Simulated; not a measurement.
The numbers below are computed, except where a source is named.
All-electron atom: the protactinium ion Pa16+ in [Xe] 4f14 5d7.

Level of theory: scalar-relativistic Kohn-Sham, PBE, spin-unpolarised, spherical densities, point nucleus (a radial shooting solver on a logarithmic mesh with Libxc functionals).

Energy parts (Ry):
total: -54254.7750
kinetic: 63627.1398
electron-nucleus: -135549.2379
Hartree: 18570.7356
exchange-correlation: -903.4125

Orbitals (lengths in bohr, moments of r in powers of bohr; <r^-3> diverges for s and p1/2):
| orbital | occ. | eigenvalue (Ry) | <r^4> | <r^-3> | <r> | <1/r> |
|---|---|---|---|---|---|---|
| 1s | 2 | -8331.468 | 2.068e-07 | - | 0.01386 | 120.7 |
| 2s | 2 | -1569.092 | 0.00002849 | - | 0.05821 | 28.41 |
| 2p | 6 | -1311.207 | 0.00002573 | 45390 | 0.05412 | 23.82 |
| 3s | 2 | -410.8454 | 0.001006 | - | 0.1502 | 10.48 |
| 3p | 6 | -339.0826 | 0.001192 | 10970 | 0.1542 | 9.184 |
| 3d | 10 | -276.0272 | 0.0009192 | 1230 | 0.1402 | 8.533 |
| 4s | 2 | -119.8306 | 0.02037 | - | 0.3253 | 4.572 |
| 4p | 6 | -96.34833 | 0.02812 | 2876 | 0.3499 | 4.031 |
| 4d | 10 | -72.44087 | 0.03528 | 293.9 | 0.3630 | 3.645 |
| 4f | 14 | -46.99162 | 0.04051 | 65.55 | 0.3595 | 3.305 |
| 5s | 2 | -42.19382 | 0.3431 | - | 0.6686 | 2.092 |
| 5p | 6 | -34.69559 | 0.5259 | 723.2 | 0.7416 | 1.834 |
| 5d | 7 | -26.53781 | 0.8813 | 65.78 | 0.8365 | 1.582 |

The highest occupied level is 5d at -361.07 eV. The density falls to 0.001 e/bohr^3 at r = 1.94 bohr. For comparison, the ionisation energy in NIST's Atomic Spectra Database is 369 eV (theoretical). In exact Kohn-Sham theory the highest level is minus the ionisation energy, but local and semilocal functionals leave it too shallow, through self-interaction and a potential that decays too fast; potentials with the right tail come closer. Summed over all electrons, <r^2> = 15.37 bohr^2, which gives a Langevin (diamagnetic) susceptibility term of -12.2 x 10^-6 cm^3/mol.

Beside tabulated values, note that spin-unpolarised runs miss the spin-polarisation part of the exchange energy of open shells, and scalar-relativistic runs lack spin-orbit coupling.

Run time: the calculation behind this took 0.17 s of wall time on one thread (processor not recorded).
